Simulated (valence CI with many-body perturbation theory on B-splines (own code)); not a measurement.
**Which ion has this spectrum?**

A relativistic CI+MBPT calculation for an atom or ion with 73 electrons gives these levels (eV):

```csv
J,Parity,E,g
5/2,even,0.000,1.28
5/2,even,16.206,1.34
7/2,even,19.313,1.17
3/2,even,19.697,1.15
11/2,even,20.091,1.11
9/2,even,21.178,1.14
5/2,even,22.005,1.13
1/2,even,22.859,1.76
7/2,even,23.150,1.07
3/2,even,27.523,0.80
5/2,even,35.310,1.33
7/2,even,37.600,1.22
11/2,even,38.124,1.10
9/2,even,38.452,1.15
```

The energies are calculated, and their last digits are not significant.

(1) Which is it?
A. Cf25+
B. Md28+
C. Rf31+
D. Es26+

## Answers

(1) B. Md28+, ground level (5d3/2^4 5d5/2) J=5/2.

Timing: the run behind this took 17 min of wall time on one thread of Intel Xeon at 2.3 GHz. The host was shared, so the time is rough.
